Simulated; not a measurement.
C₂H₈BN. Charge 0, multiplicity 1. The bonds changed during the relaxation, so this is another structure than the one it started from.

Z-matrix (Å, degrees):
```
B
C 1 1.547
H 1 1.223 2 105.7
H 1 1.224 2 105.3 3 111.6
H 1 1.218 2 111.1 3 -124.4
N 2 1.298 1 124.8 3 124.8
H 2 1.094 1 122.3 3 -55.4
C 6 1.445 2 127.6 1 179.7
H 6 1.014 2 115.0 1 -0.2
H 8 1.089 6 109.0 2 0.2
H 8 1.092 6 110.4 2 120.0
H 8 1.092 6 110.4 2 -119.7
```

Q: List the harmonic frequencies (cm⁻¹, unscaled) at PBE0-D4/def2-TZVP. (An estimate is asked.)

A: Computed: 86, 162, 243, 254, 495, 602, 734, 889, 978, 1028, 1041, 1061, 1131, 1150, 1163, 1168, 1354, 1423, 1461, 1477, 1498, 1663, 2380, 2412, 2454, 3059, 3110, 3129, 3166, 3552.

Q: Is this a minimum?

A: Yes, all 30 modes are real.

Q: Give the ideal-gas thermochemistry at 298.15 K and 1 bar (rigid rotor, harmonic oscillator; point group Cs, symmetry number 1).

A: Zero-point energy 265.1 kJ/mol; H(298) − E = 283.3 kJ/mol; entropy 309.6 J/(mol·K), of which translation 159.3, rotation 100.5, vibration 49.8; G(298) − E = 191.0 kJ/mol. Modes under 100 cm⁻¹ are hindered rotations or soft bends, so the harmonic entropy is rough.

Q: Rotational constants (cm⁻¹)?

A: 1.12, 0.1298, 0.1222.

Wall-clock times of runs on this molecule (12 atoms): PBE0-D4/def2-TZVP relaxation, 25 s; PBE0-D4/def2-TZVP vibrational analysis, 3.2 min. They ran on 2 threads of Arm Neoverse V1. The hosts were shared, so the times are rough. The program was a development build.
